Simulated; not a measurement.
Results of a calculation; reference values are marked as such.
Th68+, configuration [Ar] 3d4. Level of theory: scalar-relativistic Kohn-Sham, LB94 model potential, spin-polarised, spherical densities, finite nucleus; open shells are filled with parallel spins first (spin-orbit coupling, left out, can overturn this in heavy ions); Fermi nuclear charge, rms radius 5.7848 fm (a radial shooting solver on a logarithmic mesh with Libxc functionals).

Normalised radial functions P(r) = r R(r), r in bohr:

```
   r/bohr * 3s up, o 3p down (the largest magnitude, 2.82, reaches the edge; | marks zero, & curves that meet)
 0.001319                             o     *
 0.001816                             |o      *
 0.002501                             |o       *
 0.003472                             |o        *
 0.004781                             | o        *
 0.006584                             |   o      *
  0.00914                             |     o  *
  0.01259                             |    *   o
  0.01733                            *|           o
  0.02406                   *         |               o
  0.03314             *               |                o
  0.04563             *               |            o
  0.06335                        *    |o
  0.08724               o             |            *
   0.1201   o                         |                          *
   0.1668    o                        |                         *
   0.2297               o             |            *
   0.3163                         o   |  *
   0.4391                             &
```

3s up: eigenvalue -9751.7 eV, 2 radial nodes at r = 0.0162, 0.0698 bohr, <r> = 0.146 bohr, 90 % of the charge inside 0.214 bohr. 3p down: eigenvalue -8776.8 eV, 1 radial node at r = 0.0654 bohr, <r> = 0.148 bohr, 90 % of the charge inside 0.220 bohr.

Cost: the calculation behind this took 0.14 s (wall time) on one thread (processor not recorded).
